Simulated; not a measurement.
Calculated with an electronic-structure code (gas phase, PBE0-D4/def2-TZVP geometries, no zero-point term in ΔE). CCSD(T)/CBS adds triple-zeta CCSD(T) − MP2 to the extrapolated MP2 energy (def2 sets, frozen cores). DFT in def2-TZVPP. For Ga outer-core shells are correlated without core-valence functions, which leaves a few kJ/mol of doubt a bond. Scalar relativity is left out up to krypton. One conformer a species, not always the lowest.

Consider the ligand exchange at a B–C bond: `BC1(F)C=C1` + `[SiH3][GaH][SH]` → `B[S][GaH][SiH3]` + `FC1C=C1`.

(1) Is it downhill or uphill in electronic energy at CCSD(T)/CBS, and by how much? (An estimate is asked.)

(2) What do these levels give: revPBE-D4, PBE0-D4, r2SCAN0-D4, ωB97X-V, r2SCAN0, SCS-MP2/def2-TZVPP? (Estimate.)

(3) What do rigid-rotor, harmonic-oscillator terms from PBE0-D4/def2-TZVP frequencies (298.15 K, 1 bar) make of the CCSD(T)/CBS value? (Estimate.)

Largest T1 diagnostic among the species: 0.014.

Results:

(1) The calculation gave: Downhill: ΔE = -0.70 eV.

(2) Computed: revPBE-D4 -0.71, PBE0-D4 -0.73, r2SCAN0-D4 -0.71, ωB97X-V -0.68, r2SCAN0 -0.71, SCS-MP2/def2-TZVPP -0.72 eV.

(3) Computed: ΔZPE = +0.10 eV, ΔH = -0.61 eV, ΔS = -9 J/(mol·K), ΔG = -0.58 eV. Modes under 50 cm⁻¹ make the entropy rough.

Leaving LDA and LC-ωPBE aside and taking each functional with its dispersion term where it has one, the values, not all of them listed here, spread over 0.09 eV, from PBE-QIDH to BLYP-D4. At CCSD(T), def2-SVP lies −0.07 eV from the extrapolated value and def2-TZVPP −0.02 eV. In def2-TZVPP, CCSD(T) changes the Hartree–Fock value by −0.07 eV (the triples alone add −0.02 eV) and MP2 changes it by −0.10 eV.

Wall-clock times of runs on species here (7 to 10 atoms): revPBE-D4/def2-TZVPP single point (4 runs), 1.4 to 3.8 s each on 2 threads; LC-wPBE/def2-TZVPP single point (4 runs), 1.8 to 6.5 s each on 2 threads; wB97X-V/def2-TZVPP single point (4 runs), 5.5 to 14 s each on 2 threads; PBE0-D4/def2-TZVP vibrational analysis (4 runs), 61 s to 2.4 min each on 2 threads, plus one NVIDIA H100 GPU for one of the runs. They ran on various AMD EPYC, Arm Neoverse and Intel Xeon processors. The hosts and some GPUs were shared, and the program was a development build.
